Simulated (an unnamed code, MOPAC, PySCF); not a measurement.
adamantane-like cage (HGe)3(but-3-enylGe)O6, neutral singlet in the gas phase. 

Cartesian coordinates (Å):
```xyz
24

Ge     0.2512    -0.5504    -0.3428
Ge     0.1117    -2.7125    -2.4691
Ge    -1.9523    -0.4981    -2.4369
Ge    -1.9761    -2.6188    -0.2787
O      1.1116    -1.6701    -1.4331
O     -0.8259     0.4046    -1.4028
O     -0.8485    -1.5809     0.6187
O     -2.9015    -1.5277    -1.3379
O     -0.9660    -3.6017    -1.3666
O     -0.9440    -1.6142    -3.3894
H      0.9312    -3.6280    -3.3601
H     -2.8206     0.3965    -3.3028
H     -2.8633    -3.4600     0.6210
C      1.3715     0.5546     0.7531
C      0.5469     1.5230     1.6080
C      1.4120     2.3814     2.4771
C      1.4844     3.7110     2.4103
H      2.0585     1.0982     0.0860
H      1.9846    -0.1167     1.3755
H     -0.0776     2.1572     0.9587
H     -0.1479     0.9419     2.2397
H      2.0351     1.8496     3.2085
H      2.1418     4.2822     3.0710
H      0.8829     4.2790     1.6927
```
Charge 0, multiplicity 1.

All levels are single points at this geometry (PBE0-D3(BJ)/def2-SVP); Pople sets use spherical d functions. Orbital energies aren't observables, and empty levels follow the basis.

B3LYP-D3(BJ)/def2-SVP in the unnamed code gives HOMO (eV) = -7.32.

**Question.** Estimate the HOMO (eV) from each of these levels: CAM-B3LYP-D3(BJ)/def2-SVP in the unnamed code; PBE-D3(BJ)/def2-SVP in the unnamed code; HF/STO-3G in PySCF; AM1 in MOPAC; PM3 in MOPAC.

**Answer.** 
```json
[
 {"level": "CAM-B3LYP-D3(BJ)/def2-SVP in the unnamed code", "HOMO (eV)": "-8.89"},
 {"level": "PBE-D3(BJ)/def2-SVP in the unnamed code", "HOMO (eV)": "-6.44"},
 {"level": "HF/STO-3G in PySCF", "HOMO (eV)": "-7.83"},
 {"level": "AM1 in MOPAC", "HOMO (eV)": "-10.01"},
 {"level": "PM3 in MOPAC", "HOMO (eV)": "-9.72"}
]
```
